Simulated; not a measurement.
**Molecular dynamics of H$_{9}$NOSi$_{2}$**

Input:

```yaml
crystal:
  periodic: [false, false, false]
  atoms:
    - { symbol: Si, position_ang: [-0.1559, -0.0427, 1.2585] }
    - { symbol: "N", position_ang: [1.2465, -1.316, 0.3014] }
    - { symbol: O, position_ang: [-0.6641, 0.8211, -0.0115] }
    - { symbol: Si, position_ang: [-1.1472, 1.0102, -1.5373] }
    - { symbol: H, position_ang: [-0.3338, 0.7799, 2.4505] }
    - { symbol: H, position_ang: [-1.1199, -1.1394, 1.4451] }
    - { symbol: H, position_ang: [1.8933, -0.1903, 0.6603] }
    - { symbol: H, position_ang: [1.6014, 0.6082, 1.1553] }
    - { symbol: H, position_ang: [1.4715, -2.1771, 0.7882] }
    - { symbol: H, position_ang: [1.0382, -1.5609, -0.6615] }
    - { symbol: H, position_ang: [-1.2545, 2.4554, -1.7051] }
    - { symbol: H, position_ang: [-0.1461, 0.4255, -2.4345] }
    - { symbol: H, position_ang: [-2.4293, 0.3259, -1.7093] }
magnetization:
  spin_polarized: true
basis:
  gaussian: { orbitals: "6-31G" }
hamiltonian:
  xc: pbe
md:
  timestep: 0.5
  n_steps: 150
  ensemble: nve
  temperature: 100.0
  initial_velocities: maxwell_boltzmann
  seed: 352328
```

Command:

```bash
$ dft run input.yaml --threads 1 --pin off --max-ram 2048MiB --backend cpu --events-out ev --progress --plain --runs-dir out
```

It starts from a rough guess of a transition structure, not a stationary point.

Output, in part (warnings, one step line in 2):

```
md step     0: t =     0.00 fs  T =   100.0 K  F+E_penalty+E_count = -19420.64401051 eV  E_kin = 0.142186 eV  conserved = -19420.50182451 eV  (26 SCF iters)
md step     2: t =     1.00 fs  T =   119.1 K  F+E_penalty+E_count = -19420.67140592 eV  E_kin = 0.169353 eV  conserved = -19420.50205257 eV  (24 SCF iters)
md step     4: t =     2.00 fs  T =   184.5 K  F+E_penalty+E_count = -19420.76522569 eV  E_kin = 0.262402 eV  conserved = -19420.50282353 eV  (28 SCF iters)
md step     6: t =     3.00 fs  T =   264.6 K  F+E_penalty+E_count = -19420.87956806 eV  E_kin = 0.376213 eV  conserved = -19420.50335547 eV  (29 SCF iters)
md step     8: t =     4.00 fs  T =   335.5 K  F+E_penalty+E_count = -19420.98035850 eV  E_kin = 0.477019 eV  conserved = -19420.50333924 eV  (29 SCF iters)
md step    10: t =     5.00 fs  T =   395.6 K  F+E_penalty+E_count = -19421.06546905 eV  E_kin = 0.562447 eV  conserved = -19420.50302222 eV  (29 SCF iters)
md step    12: t =     6.00 fs  T =   456.2 K  F+E_penalty+E_count = -19421.15161161 eV  E_kin = 0.648637 eV  conserved = -19420.50297419 eV  (29 SCF iters)
md step    14: t =     7.00 fs  T =   519.1 K  F+E_penalty+E_count = -19421.24204417 eV  E_kin = 0.738134 eV  conserved = -19420.50391044 eV  (28 SCF iters)
md step    16: t =     8.00 fs  T =   553.2 K  F+E_penalty+E_count = -19421.29222022 eV  E_kin = 0.786582 eV  conserved = -19420.50563830 eV  (28 SCF iters)
md step    18: t =     9.00 fs  T =   521.6 K  F+E_penalty+E_count = -19421.24563200 eV  E_kin = 0.741599 eV  conserved = -19420.50403316 eV  (28 SCF iters)
md step    20: t =    10.00 fs  T =   520.8 K  F+E_penalty+E_count = -19421.23995527 eV  E_kin = 0.740482 eV  conserved = -19420.49947342 eV  (29 SCF iters)
md step    22: t =    11.00 fs  T =   693.9 K  F+E_penalty+E_count = -19421.49075221 eV  E_kin = 0.986599 eV  conserved = -19420.50415350 eV  (29 SCF iters)
md step    24: t =    12.00 fs  T =   885.4 K  F+E_penalty+E_count = -19421.76717107 eV  E_kin = 1.258952 eV  conserved = -19420.50821866 eV  (29 SCF iters)
md step    26: t =    13.00 fs  T =   925.8 K  F+E_penalty+E_count = -19421.82275070 eV  E_kin = 1.316361 eV  conserved = -19420.50638965 eV  (28 SCF iters)
md step    28: t =    14.00 fs  T =   860.6 K  F+E_penalty+E_count = -19421.72738448 eV  E_kin = 1.223610 eV  conserved = -19420.50377469 eV  (29 SCF iters)
md step    30: t =    15.00 fs  T =   795.8 K  F+E_penalty+E_count = -19421.63376342 eV  E_kin = 1.131502 eV  conserved = -19420.50226142 eV  (29 SCF iters)
md step    32: t =    16.00 fs  T =   800.6 K  F+E_penalty+E_count = -19421.64035952 eV  E_kin = 1.138307 eV  conserved = -19420.50205268 eV  (27 SCF iters)
md step    34: t =    17.00 fs  T =   886.9 K  F+E_penalty+E_count = -19421.76437936 eV  E_kin = 1.261063 eV  conserved = -19420.50331621 eV  (28 SCF iters)
md step    36: t =    18.00 fs  T =  1001.6 K  F+E_penalty+E_count = -19421.93028091 eV  E_kin = 1.424124 eV  conserved = -19420.50615656 eV  (28 SCF iters)
md step    38: t =    19.00 fs  T =  1035.5 K  F+E_penalty+E_count = -19421.98068622 eV  E_kin = 1.472373 eV  conserved = -19420.50831370 eV  (27 SCF iters)
md step    40: t =    20.00 fs  T =   943.3 K  F+E_penalty+E_count = -19421.84454701 eV  E_kin = 1.341240 eV  conserved = -19420.50330695 eV  (28 SCF iters)
md step    42: t =    21.00 fs  T =   922.7 K  F+E_penalty+E_count = -19421.81239516 eV  E_kin = 1.311987 eV  conserved = -19420.50040813 eV  (28 SCF iters)
md step    44: t =    22.00 fs  T =  1056.7 K  F+E_penalty+E_count = -19422.01052997 eV  E_kin = 1.502548 eV  conserved = -19420.50798224 eV  (28 SCF iters)
md step    46: t =    23.00 fs  T =  1089.9 K  F+E_penalty+E_count = -19422.05813868 eV  E_kin = 1.549619 eV  conserved = -19420.50851966 eV  (28 SCF iters)
md step    48: t =    24.00 fs  T =   957.4 K  F+E_penalty+E_count = -19421.86598382 eV  E_kin = 1.361277 eV  conserved = -19420.50470644 eV  (29 SCF iters)
md step    50: t =    25.00 fs  T =   793.4 K  F+E_penalty+E_count = -19421.63010329 eV  E_kin = 1.128136 eV  conserved = -19420.50196764 eV  (29 SCF iters)
md step    52: t =    26.00 fs  T =   715.5 K  F+E_penalty+E_count = -19421.51832927 eV  E_kin = 1.017282 eV  conserved = -19420.50104776 eV  (29 SCF iters)
md step    54: t =    27.00 fs  T =   764.9 K  F+E_penalty+E_count = -19421.58951990 eV  E_kin = 1.087543 eV  conserved = -19420.50197676 eV  (29 SCF iters)
md step    56: t =    28.00 fs  T =   898.4 K  F+E_penalty+E_count = -19421.78255455 eV  E_kin = 1.277395 eV  conserved = -19420.50515954 eV  (29 SCF iters)
md step    58: t =    29.00 fs  T =   984.7 K  F+E_penalty+E_count = -19421.90915896 eV  E_kin = 1.400139 eV  conserved = -19420.50902041 eV  (28 SCF iters)
md step    60: t =    30.00 fs  T =   908.3 K  F+E_penalty+E_count = -19421.79693527 eV  E_kin = 1.291418 eV  conserved = -19420.50551766 eV  (29 SCF iters)
md step    62: t =    31.00 fs  T =   831.7 K  F+E_penalty+E_count = -19421.68198740 eV  E_kin = 1.182508 eV  conserved = -19420.49947970 eV  (29 SCF iters)
md step    64: t =    32.00 fs  T =   945.1 K  F+E_penalty+E_count = -19421.84995550 eV  E_kin = 1.343836 eV  conserved = -19420.50611951 eV  (29 SCF iters)
md step    66: t =    33.00 fs  T =  1040.0 K  F+E_penalty+E_count = -19421.98689431 eV  E_kin = 1.478700 eV  conserved = -19420.50819429 eV  (28 SCF iters)
md step    68: t =    34.00 fs  T =   996.7 K  F+E_penalty+E_count = -19421.92260182 eV  E_kin = 1.417100 eV  conserved = -19420.50550224 eV  (28 SCF iters)
md step    70: t =    35.00 fs  T =   902.2 K  F+E_penalty+E_count = -19421.78575320 eV  E_kin = 1.282757 eV  conserved = -19420.50299620 eV  (29 SCF iters)
md step    72: t =    36.00 fs  T =   863.6 K  F+E_penalty+E_count = -19421.72957313 eV  E_kin = 1.227914 eV  conserved = -19420.50165944 eV  (29 SCF iters)
md step    74: t =    37.00 fs  T =   935.9 K  F+E_penalty+E_count = -19421.83331385 eV  E_kin = 1.330753 eV  conserved = -19420.50256119 eV  (29 SCF iters)
md step    76: t =    38.00 fs  T =  1075.1 K  F+E_penalty+E_count = -19422.03507146 eV  E_kin = 1.528682 eV  conserved = -19420.50638937 eV  (28 SCF iters)
md step    78: t =    39.00 fs  T =  1128.9 K  F+E_penalty+E_count = -19422.11501944 eV  E_kin = 1.605145 eV  conserved = -19420.50987483 eV  (28 SCF iters)
md step    80: t =    40.00 fs  T =  1003.2 K  F+E_penalty+E_count = -19421.93074290 eV  E_kin = 1.426405 eV  conserved = -19420.50433750 eV  (29 SCF iters)
md step    82: t =    41.00 fs  T =   917.2 K  F+E_penalty+E_count = -19421.80414964 eV  E_kin = 1.304186 eV  conserved = -19420.49996349 eV  (29 SCF iters)
md step    84: t =    42.00 fs  T =  1014.6 K  F+E_penalty+E_count = -19421.94914129 eV  E_kin = 1.442630 eV  conserved = -19420.50651131 eV  (29 SCF iters)
md step    86: t =    43.00 fs  T =  1076.9 K  F+E_penalty+E_count = -19422.03874348 eV  E_kin = 1.531265 eV  conserved = -19420.50747836 eV  (29 SCF iters)
md step    88: t =    44.00 fs  T =  1022.6 K  F+E_penalty+E_count = -19421.95873616 eV  E_kin = 1.453983 eV  conserved = -19420.50475310 eV  (30 SCF iters)
md step    90: t =    45.00 fs  T =   942.5 K  F+E_penalty+E_count = -19421.84265055 eV  E_kin = 1.340162 eV  conserved = -19420.50248889 eV  (30 SCF iters)
md step    92: t =    46.00 fs  T =   931.4 K  F+E_penalty+E_count = -19421.82603005 eV  E_kin = 1.324263 eV  conserved = -19420.50176689 eV  (29 SCF iters)
md step    94: t =    47.00 fs  T =  1020.7 K  F+E_penalty+E_count = -19421.95426839 eV  E_kin = 1.451234 eV  conserved = -19420.50303449 eV  (29 SCF iters)
md step    96: t =    48.00 fs  T =  1155.7 K  F+E_penalty+E_count = -19422.14962824 eV  E_kin = 1.643290 eV  conserved = -19420.50633867 eV  (29 SCF iters)
md step    98: t =    49.00 fs  T =  1213.1 K  F+E_penalty+E_count = -19422.23302177 eV  E_kin = 1.724846 eV  conserved = -19420.50817565 eV  (28 SCF iters)
md step   100: t =    50.00 fs  T =  1162.1 K  F+E_penalty+E_count = -19422.15522519 eV  E_kin = 1.652325 eV  conserved = -19420.50290050 eV  (28 SCF iters)
md step   102: t =    51.00 fs  T =  1198.2 K  F+E_penalty+E_count = -19422.20561290 eV  E_kin = 1.703666 eV  conserved = -19420.50194721 eV  (28 SCF iters)
md step   104: t =    52.00 fs  T =  1360.3 K  F+E_penalty+E_count = -19422.44091844 eV  E_kin = 1.934119 eV  conserved = -19420.50679947 eV  (28 SCF iters)
md step   106: t =    53.00 fs  T =  1468.3 K  F+E_penalty+E_count = -19422.59507465 eV  E_kin = 2.087744 eV  conserved = -19420.50733030 eV  (27 SCF iters)
md step   108: t =    54.00 fs  T =  1466.3 K  F+E_penalty+E_count = -19422.59050403 eV  E_kin = 2.084854 eV  conserved = -19420.50565006 eV  (29 SCF iters)
md step   110: t =    55.00 fs  T =  1410.8 K  F+E_penalty+E_count = -19422.50966973 eV  E_kin = 2.006003 eV  conserved = -19420.50366655 eV  (29 SCF iters)
md step   112: t =    56.00 fs  T =  1381.9 K  F+E_penalty+E_count = -19422.46750986 eV  E_kin = 1.964921 eV  conserved = -19420.50258905 eV  (29 SCF iters)
md step   114: t =    57.00 fs  T =  1422.5 K  F+E_penalty+E_count = -19422.52598381 eV  E_kin = 2.022622 eV  conserved = -19420.50336201 eV  (28 SCF iters)
md step   116: t =    58.00 fs  T =  1496.3 K  F+E_penalty+E_count = -19422.63366756 eV  E_kin = 2.127492 eV  conserved = -19420.50617586 eV  (29 SCF iters)
md step   118: t =    59.00 fs  T =  1495.4 K  F+E_penalty+E_count = -19422.63415985 eV  E_kin = 2.126317 eV  conserved = -19420.50784334 eV  (28 SCF iters)
md step   120: t =    60.00 fs  T =  1383.2 K  F+E_penalty+E_count = -19422.47035799 eV  E_kin = 1.966752 eV  conserved = -19420.50360648 eV  (29 SCF iters)
md step   122: t =    61.00 fs  T =  1316.7 K  F+E_penalty+E_count = -19422.37418526 eV  E_kin = 1.872229 eV  conserved = -19420.50195640 eV  (29 SCF iters)
md step   124: t =    62.00 fs  T =  1362.1 K  F+E_penalty+E_count = -19422.44235761 eV  E_kin = 1.936714 eV  conserved = -19420.50564362 eV  (29 SCF iters)
md step   126: t =    63.00 fs  T =  1387.8 K  F+E_penalty+E_count = -19422.48075255 eV  E_kin = 1.973301 eV  conserved = -19420.50745156 eV  (29 SCF iters)
md step   128: t =    64.00 fs  T =  1310.1 K  F+E_penalty+E_count = -19422.36882529 eV  E_kin = 1.862801 eV  conserved = -19420.50602412 eV  (29 SCF iters)
md step   130: t =    65.00 fs  T =  1178.5 K  F+E_penalty+E_count = -19422.17882097 eV  E_kin = 1.675610 eV  conserved = -19420.50321093 eV  (29 SCF iters)
md step   132: t =    66.00 fs  T =  1103.8 K  F+E_penalty+E_count = -19422.07155189 eV  E_kin = 1.569500 eV  conserved = -19420.50205238 eV  (28 SCF iters)
md step   134: t =    67.00 fs  T =  1135.0 K  F+E_penalty+E_count = -19422.11762624 eV  E_kin = 1.613843 eV  conserved = -19420.50378359 eV  (28 SCF iters)
md step   136: t =    68.00 fs  T =  1202.6 K  F+E_penalty+E_count = -19422.21727761 eV  E_kin = 1.709999 eV  conserved = -19420.50727893 eV  (28 SCF iters)
md step   137: t =    68.50 fs  T =  1207.8 K  F+E_penalty+E_count = -19422.22563884 eV  E_kin = 1.717389 eV  conserved = -19420.50825015 eV  (27 SCF iters)
Error: SIGTERM received: run cancelled behind 1085 evaluations of the mean field
```

The run was cut off at its time limit. The conserved energy stayed within 0.62 meV per atom of its start (net change -0.49 meV per atom), so the integration is sound. The system heated up, since it started high on the potential surface and ran downhill. The run was cut off by its time limit. A run of 0.069 ps of so small a system gives no equilibrium averages. The orbitals stay closed-shell, which can raise the energy where a bond breaks towards radicals; this wasn't checked here. Limits of this set-up: no polarisation functions.

The step under study would form Si1–H8, N2–H7 and break Si1–N2, H7–H8. These pairs go: Si1–H8 1.88 → 1.39 Å, N2–H7 1.35 → 0.99 Å, Si1–N2 2.12 → 3.60 Å, H7–H8 0.98 → 3.40 Å. In the last frame they stand as after the step (other bonds may differ from the relaxed reactants and products). It ends as H3N + H6OSi2. Pairs count as bonded within 1.25 times the sum of covalent radii (0.12 Å more for H–H).

Last frame:

```xyz
13
Properties=species:S:1:pos:R:3
Si -0.487 0.289 1.571
N 1.834 -1.758 -0.272
O -0.575 0.727 -0.025
Si -1.149 1.004 -1.513
H -1.253 0.959 2.652
H -1.028 -1.087 1.506
H 2.327 -1.194 -0.921
H 0.869 0.589 1.585
H 2.361 -2.145 0.541
H 1.105 -2.410 -0.613
H -1.014 2.523 -1.843
H -0.330 0.212 -2.485
H -2.607 0.668 -1.634
```

The run took 24 min on 1 thread of Intel(R) Xeon(R) Processor @ 2.50GHz (Skylake/Cascade Lake), on a shared host, peak memory 0.15 GiB.
